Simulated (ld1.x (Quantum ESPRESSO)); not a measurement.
**uranium (U) TM: all-electron and pseudo phase curves**

```
Element                 : U
Generator               : ld1.x (Quantum ESPRESSO) 7.5
Type                    : norm-conserving Troullier–Martins (Kleinman–Bylander form)
Functional              : PBE
Relativity              : fully relativistic
Frozen core             : [Rn]
Valence charge          : 6
Reference configuration : 5f3 6d1 7s2 7p0
Partial waves           : 7p (bound, empty): rc 4.15 bohr; 6d (bound): rc 3.55 bohr; 5f (bound): rc 1.50 bohr; 7s (bound): rc 3.00 bohr
Local potential         : the s channel
Core correction         : none
```

Open shells are filled in proportion to 2j + 1 (rel_dist='average').

The phase is arctan(r·u′/u) with u = r·R(r), unwrapped; energies in Ry, scanned from -2 to 5 Ry. A pole is an energy at which the radial function vanishes at the test radius. The pseudo phase is shifted by a multiple of π to meet the all-electron one at the reference energy, and phase errors are pseudo minus all-electron; the curves can meet again beyond the range given. Levels narrower than the energy grid can be missing from the lists of poles.

For each channel, where are the poles, and over which energies does the pseudopotential scatter like the atom?

```
channel  radius (bohr)  reference energy (Ry)  poles, all-electron     poles, pseudo  unbroken range about the reference energy with phases within 0.05 rad  phase error 1 Ry above the reference energy (rad)
      s           4.52                  -0.31           0.16, 3.11  0.15, 1.94, 4.23                                                              below 0.7                                             -0.044
   p1/2           4.52                  -0.12           0.68, 3.79        0.64, 3.02                                                              below 1.2                                             -0.022
   p3/2           4.52                  -0.08    -1.53, 1.00, 4.33        0.81, 3.21                                                            -1.5 to 0.8                                             -0.064
   d3/2           4.52                  -0.19          -0.03, 2.15       -0.03, 2.38                                                              below 0.6                                             +0.185
   d5/2           4.52                  -0.16           0.04, 2.24        0.04, 2.47                                                              below 0.7                                             +0.135
   f5/2           4.52                  -0.27    -0.26, 1.55, 4.23       -0.26, 2.00                                                              below 0.3                                             +0.567
   f7/2           4.52                  -0.21    -0.20, 1.58, 4.27       -0.20, 2.02                                                              below 0.3                                             +0.523
```

Phases in the d5/2 channel:

| E (Ry) | all-electron | pseudo |
| --- | --- | --- |
| -2.00 | 1.410 | 1.410 |
| -1.76 | 1.398 | 1.398 |
| -1.52 | 1.383 | 1.383 |
| -1.28 | 1.364 | 1.364 |
| -1.04 | 1.336 | 1.336 |
| -0.80 | 1.291 | 1.292 |
| -0.56 | 1.198 | 1.199 |
| -0.32 | 0.792 | 0.794 |
| -0.08 | -1.358 | -1.357 |
| 0.16 | -1.674 | -1.671 |
| 0.40 | -1.818 | -1.809 |
| 0.64 | -2.022 | -1.990 |
| 0.88 | -2.658 | -2.479 |
| 1.12 | -3.996 | -3.779 |
| 1.36 | -4.419 | -4.343 |
| 1.60 | -4.563 | -4.519 |
| 1.84 | -4.637 | -4.604 |
| 2.08 | -4.686 | -4.656 |
| 2.32 | -4.724 | -4.693 |
| 2.56 | -4.758 | -4.724 |
| 2.80 | -4.795 | -4.752 |
| 3.04 | -4.840 | -4.779 |
| 3.28 | -4.907 | -4.811 |
| 3.52 | -5.041 | -4.851 |
| 3.76 | -5.484 | -4.912 |
| 4.00 | -6.993 | -5.022 |
| 4.24 | -7.521 | -5.317 |
| 4.48 | -7.666 | -6.474 |
| 4.72 | -7.733 | -7.370 |
| 4.96 | -7.773 | -7.595 |

Run time: the run behind this needed 3.9 s of wall time on one thread (processor not recorded).
